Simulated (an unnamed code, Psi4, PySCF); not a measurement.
Dimer: GeH4 (SMILES [GeH4]) (first 5 atoms) with CH6Si (SMILES C[SiH3]); geometry from B3LYP-D3(BJ)/def2-TZVP, rigid monomers moved along the line of their centres of mass till Ge1···H10 is 2.91 Å.
(charge 0, multiplicity 1):
```tsv
atom	x (Å)	y (Å)	z (Å)
Ge	0.1870	-0.1501	0.2054
H	0.7029	-1.1953	1.2046
H	0.8688	-0.3583	-1.1547
H	0.4969	1.2577	0.7319
H	-1.3327	-0.3117	0.0450
C	-1.2587	0.3145	3.5921
Si	0.4925	-0.0857	4.1348
H	-1.4213	1.3934	3.5672
H	-1.9840	-0.1206	4.2822
H	-1.4667	-0.0814	2.5970
H	1.4825	0.5698	3.2477
H	0.7294	-1.5491	4.0987
H	0.7225	0.3910	5.5208
```

Monomers are frozen at their geometry in the pair; levels with a basis set take the counterpoise correction.

Frozen-core correlation. Filled d and f shells under p-block atoms count as core. CBS(a, b) extrapolates the correlation energy as X⁻³ and adds the Hartree–Fock energy of set b. Rows in 6-31G* carry no dispersion term and start afresh at each structure (6-31G* with six Cartesian d functions); the Pople sets are all-electron and without relativity.

Run with the unnamed code (Gaussian orbitals); Psi4 for SAPT; PySCF for 6-31G* rows. Values without a source in brackets are computed.

**Question.** What is the computed interaction energy (B3LYP/6-31G*)?

**Answer.** 10 kJ/mol

The unnamed code is a quantum-chemistry and plane-wave program.
